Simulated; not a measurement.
A further run on MoO octamethylporphyrin (C28H28MoN4O).

```yaml
crystal:
  periodic: [false, false, false]
  atoms:
    - {symbol: C, position_ang: [-2.668505, 4.991843, 0.019705]}
    - {symbol: C, position_ang: [-1.516745, 4.038369, 0.034212]}
    - {symbol: C, position_ang: [-0.163519, 4.316135, -0.051051]}
    - {symbol: C, position_ang: [0.513948, 5.641760, -0.189915]}
    - {symbol: C, position_ang: [0.526851, 3.039798, 0.016403]}
    - {symbol: C, position_ang: [1.910974, 2.877237, 0.006754]}
    - {symbol: C, position_ang: [2.592766, 1.652574, 0.044489]}
    - {symbol: N, position_ang: [1.995446, 0.404978, 0.099953]}
    - {symbol: C, position_ang: [3.030143, -0.514152, 0.053970]}
    - {symbol: C, position_ang: [2.877625, -1.907707, 0.015642]}
    - {symbol: C, position_ang: [1.666216, -2.596617, 0.018396]}
    - {symbol: N, position_ang: [0.424488, -1.995825, 0.136327]}
    - {symbol: C, position_ang: [-0.503528, -3.024683, 0.123368]}
    - {symbol: C, position_ang: [-1.892799, -2.863273, 0.097434]}
    - {symbol: C, position_ang: [-2.599801, -1.653698, 0.060117]}
    - {symbol: N, position_ang: [-2.012324, -0.405500, 0.138468]}
    - {symbol: C, position_ang: [-3.038858, 0.515628, 0.051667]}
    - {symbol: C, position_ang: [-2.856800, 1.904432, 0.089197]}
    - {symbol: C, position_ang: [-1.638610, 2.591286, 0.121180]}
    - {symbol: N, position_ang: [-0.383412, 2.003365, 0.131761]}
    - {symbol: C, position_ang: [-4.311320, -0.162116, -0.078976]}
    - {symbol: C, position_ang: [-5.637497, 0.521213, -0.185951]}
    - {symbol: C, position_ang: [-4.035655, -1.525142, -0.072686]}
    - {symbol: C, position_ang: [-4.992144, -2.671639, -0.161476]}
    - {symbol: C, position_ang: [0.170502, -4.310473, 0.030436]}
    - {symbol: C, position_ang: [-0.521422, -5.635776, 0.006633]}
    - {symbol: C, position_ang: [1.525561, -4.040450, -0.054811]}
    - {symbol: C, position_ang: [2.664992, -4.999363, -0.188720]}
    - {symbol: C, position_ang: [4.309690, 0.164139, -0.007721]}
    - {symbol: C, position_ang: [5.637179, -0.520455, -0.085733]}
    - {symbol: C, position_ang: [4.035178, 1.523560, -0.015514]}
    - {symbol: C, position_ang: [4.992773, 2.669351, -0.099617]}
    - {symbol: H, position_ang: [-2.328365, 6.041757, -0.064469]}
    - {symbol: H, position_ang: [-3.354248, 4.796376, -0.832073]}
    - {symbol: H, position_ang: [-3.276773, 4.911669, 0.945384]}
    - {symbol: H, position_ang: [1.232763, 5.823219, 0.637012]}
    - {symbol: H, position_ang: [1.091600, 5.708294, -1.136299]}
    - {symbol: H, position_ang: [-0.213698, 6.475742, -0.185478]}
    - {symbol: H, position_ang: [2.523907, 3.787718, -0.042736]}
    - {symbol: H, position_ang: [3.796771, -2.508027, -0.030583]}
    - {symbol: H, position_ang: [-2.491209, -3.783781, 0.043355]}
    - {symbol: H, position_ang: [-3.765135, 2.521414, 0.039503]}
    - {symbol: H, position_ang: [-6.471876, -0.206236, -0.201171]}
    - {symbol: H, position_ang: [-5.814692, 1.210109, 0.666776]}
    - {symbol: H, position_ang: [-5.712714, 1.131255, -1.111803]}
    - {symbol: H, position_ang: [-6.037671, -2.324053, -0.267561]}
    - {symbol: H, position_ang: [-4.770593, -3.326276, -1.030920]}
    - {symbol: H, position_ang: [-4.947049, -3.314340, 0.743401]}
    - {symbol: H, position_ang: [0.201056, -6.472955, -0.042903]}
    - {symbol: H, position_ang: [-1.199302, -5.730383, -0.868806]}
    - {symbol: H, position_ang: [-1.145332, -5.787660, 0.912533]}
    - {symbol: H, position_ang: [3.272329, -4.788778, -1.094288]}
    - {symbol: H, position_ang: [3.354658, -4.939494, 0.680498]}
    - {symbol: H, position_ang: [2.312793, -6.046385, -0.260498]}
    - {symbol: H, position_ang: [5.732948, -1.128257, -1.010718]}
    - {symbol: H, position_ang: [5.793732, -1.211144, 0.769396]}
    - {symbol: H, position_ang: [6.471774, 0.206615, -0.081298]}
    - {symbol: H, position_ang: [4.897095, 3.349180, 0.773399]}
    - {symbol: H, position_ang: [6.042951, 2.321532, -0.135164]}
    - {symbol: H, position_ang: [4.817458, 3.285927, -1.006626]}
    - {symbol: Mo, position_ang: [-0.022470, -0.005509, 0.722923]}
    - {symbol: O, position_ang: [-0.134998, -0.034126, 2.396371]}
basis:
  gaussian: {orbitals: def2-SVP, fitting: {mean_field: def2-universal-jkfit}}
hamiltonian: {xc: {name: B3LYP}, dispersion: d3bjatm, pseudopotentials: {relativity: scalar}}
scf: {lower_state_search: off}
output: {forces: true}
```

```sh
$ dft run in.yaml --threads 2 --pin off --events-out ev --progress --plain --max-ram 22528MiB --backend cuda --devices 0, --max-vram 18GiB
```

Shortened log:

```
Functional definition: B3LYP
3244 factors; integrals over basis functions are off by at most 2.4e-1 eV
mean field evaluation 1: about -39288.4068 eV, gradient 1.5e2 eV
mean field evaluation 2: about -38865.4186 eV, gradient 3.8e2 eV
mean field evaluation 4: about -39338.3829 eV, gradient 6.5e1 eV
mean field evaluation 8: about -39349.3826 eV, gradient 3.1e0 eV
mean field evaluation 16: about -39349.3975 eV, gradient 1.5e-2 eV
mean field -39349.39754849 eV, -1446.0636879276 hartree, gradient 4.5e-6 eV, S^2 0.000000; 0 other end points of the search recorded, 0 dependent functions left out
reference -39349.39815929 eV, -1446.0637103740 hartree; 123, 123 occupied and 510, 510 virtual orbitals, 3244 factors
Total energy: -39353.93348553 eV, -1446.2303805389 hartree
Relativity: scalar
Atom 0 force    -0.209770     0.184991    -0.008832 eV/Å
Atom 1 force     0.330081    -0.049556    -0.041730 eV/Å
Atom 2 force    -0.291050    -0.166350     0.049379 eV/Å
Atom 3 force     0.121777     0.249581    -0.014858 eV/Å
Atom 4 force    -0.015506    -0.162174     0.131797 eV/Å
Atom 5 force     0.128685    -0.108170     0.009575 eV/Å
Atom 6 force    -0.235849     0.134880    -0.023938 eV/Å
Atom 7 force     0.521931     0.087407    -0.006575 eV/Å
Atom 8 force    -0.166707    -0.207639    -0.045101 eV/Å
Atom 9 force     0.083578     0.146549     0.011145 eV/Å
Atom 10 force    -0.090329     0.151218     0.151801 eV/Å
Atom 11 force    -0.017072    -0.686809    -0.171901 eV/Å
Atom 12 force    -0.033236     0.125978    -0.120102 eV/Å
Atom 13 force    -0.113970     0.000971    -0.032175 eV/Å
Atom 14 force     0.337300    -0.078575     0.048597 eV/Å
Atom 15 force    -0.548758    -0.115978    -0.233240 eV/Å
Atom 16 force     0.288296     0.193456     0.060543 eV/Å
Atom 17 force    -0.099945    -0.042677    -0.010741 eV/Å
Atom 18 force     0.025213    -0.125994    -0.122418 eV/Å
Atom 19 force    -0.297992     0.617526    -0.155328 eV/Å
Atom 20 force     0.079393    -0.451441     0.030905 eV/Å
Atom 21 force    -0.256856     0.115844    -0.037021 eV/Å
Atom 22 force    -0.097956     0.448345     0.032703 eV/Å
Atom 23 force    -0.188088    -0.200446    -0.032597 eV/Å
Atom 24 force     0.288909     0.179612    -0.049296 eV/Å
Atom 25 force    -0.124006    -0.257073    -0.011197 eV/Å
Atom 26 force    -0.336665     0.034246     0.059216 eV/Å
Atom 27 force     0.213587    -0.185006    -0.015370 eV/Å
Atom 28 force    -0.109263     0.403023    -0.028958 eV/Å
Atom 29 force     0.254246    -0.113513     0.001725 eV/Å
Atom 30 force     0.053288    -0.416442    -0.013069 eV/Å
Atom 31 force     0.188886     0.203302     0.001430 eV/Å
Atom 32 force    -0.073774    -0.252021     0.022272 eV/Å
Atom 33 force     0.166229     0.038051     0.184532 eV/Å
Atom 34 force     0.147514     0.009253    -0.203286 eV/Å
Atom 35 force    -0.170159    -0.048040    -0.177288 eV/Å
Atom 36 force    -0.135016    -0.025623     0.206851 eV/Å
Atom 37 force     0.167577    -0.203201    -0.001070 eV/Å
Atom 38 force    -0.167848    -0.252800    -0.010150 eV/Å
Atom 39 force    -0.254493     0.168554    -0.013655 eV/Å
Atom 40 force     0.161083     0.255752     0.042215 eV/Å
Atom 41 force     0.246609    -0.174139     0.026082 eV/Å
Atom 42 force     0.208503     0.168935     0.001314 eV/Å
Atom 43 force     0.058167    -0.166079    -0.183969 eV/Å
Atom 44 force     0.032381    -0.142929     0.210471 eV/Å
Atom 45 force     0.251088    -0.074113     0.024655 eV/Å
Atom 46 force    -0.040718     0.158134     0.189372 eV/Å
Atom 47 force     0.006098     0.156413    -0.197088 eV/Å
Atom 48 force    -0.167127     0.206208     0.011981 eV/Å
Atom 49 force     0.161975     0.032806     0.196376 eV/Å
Atom 50 force     0.150773     0.046440    -0.198493 eV/Å
Atom 51 force    -0.150405    -0.043013     0.200057 eV/Å
Atom 52 force    -0.166746    -0.007030    -0.195280 eV/Å
Atom 53 force     0.078346     0.256709     0.019491 eV/Å
Atom 54 force    -0.039299     0.140449     0.202011 eV/Å
Atom 55 force    -0.045192     0.163101    -0.184989 eV/Å
Atom 56 force    -0.204228    -0.167213     0.001236 eV/Å
Atom 57 force     0.013609    -0.163243    -0.191231 eV/Å
Atom 58 force    -0.251819     0.075181     0.012187 eV/Å
Atom 59 force     0.027153    -0.150148     0.195459 eV/Å
Atom 60 force     0.165991     0.047891     0.822490 eV/Å
Atom 61 force     0.141575     0.036630    -0.426919 eV/Å
Dipole moment:     0.022421     0.005548    -0.645930 e Å
Checks for a lower state left out: stability, starts, cluster_reference, orbital_swaps, neighbouring_geometries, increment
```

It took 13 s on 2 threads of AMD EPYC 7R13 on a shared host and a share (18 GiB) of an NVIDIA H100 80GB HBM3, peak host memory 1.6 GiB.

In the def2 sets Mo takes a core potential; there is no spin–orbit coupling. B3LYP takes the VWN-RPA correlation.
